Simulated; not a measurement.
Species: the thorium ion Th4+. Configuration: [Xe] 4f14 5d10 6s1 6p6 7p1 (not the ground configuration). All-electron calculation, Dirac Kohn-Sham, PBE, spin-unpolarised, spherical densities, finite nucleus; open shells fill j = l - 1/2 first; Fermi nuclear charge, rms radius 5.7848 fm. Program: a radial shooting solver on a logarithmic mesh with Libxc functionals.

Unscreened Slater integrals over Kohn-Sham orbitals (cm^-1). Large and small components are both included. Empty in this configuration: 7p3/2.

F0(7p1/2,7p1/2): 57127
F0(7p1/2,6p3/2): 68659
G2(7p1/2,6p3/2): 6273.1
F0(7p1/2,6p1/2): 69790
G0(7p1/2,6p1/2): 4036.2
F0(7p1/2,6s1/2): 70734
G1(7p1/2,6s1/2): 6412.5
F0(7p1/2,7p3/2): 54739
G2(7p1/2,7p3/2): 29027
F0(6p3/2,6p3/2): 108200
F2(6p3/2,6p3/2): 59730
F0(6p3/2,6p1/2): 113360
G2(6p3/2,6p1/2): 59628
F0(6p3/2,6s1/2): 117500
G1(6p3/2,6s1/2): 71627
F0(6p3/2,7p3/2): 64249
F2(6p3/2,7p3/2): 20976
G0(6p3/2,7p3/2): 3810.1
G2(6p3/2,7p3/2): 5553.1
F0(6p1/2,6p1/2): 119780
F0(6p1/2,6s1/2): 125050
G1(6p1/2,6s1/2): 86293
F0(6p1/2,7p3/2): 65240
G2(6p1/2,7p3/2): 5900.5
F0(6s1/2,6s1/2): 131380
F0(6s1/2,7p3/2): 66064
G1(6s1/2,7p3/2): 7204.0
F0(7p3/2,7p3/2): 52762
F2(7p3/2,7p3/2): 29271

Timing: the run behind this took 0.17 s of wall time on one thread (processor not recorded).
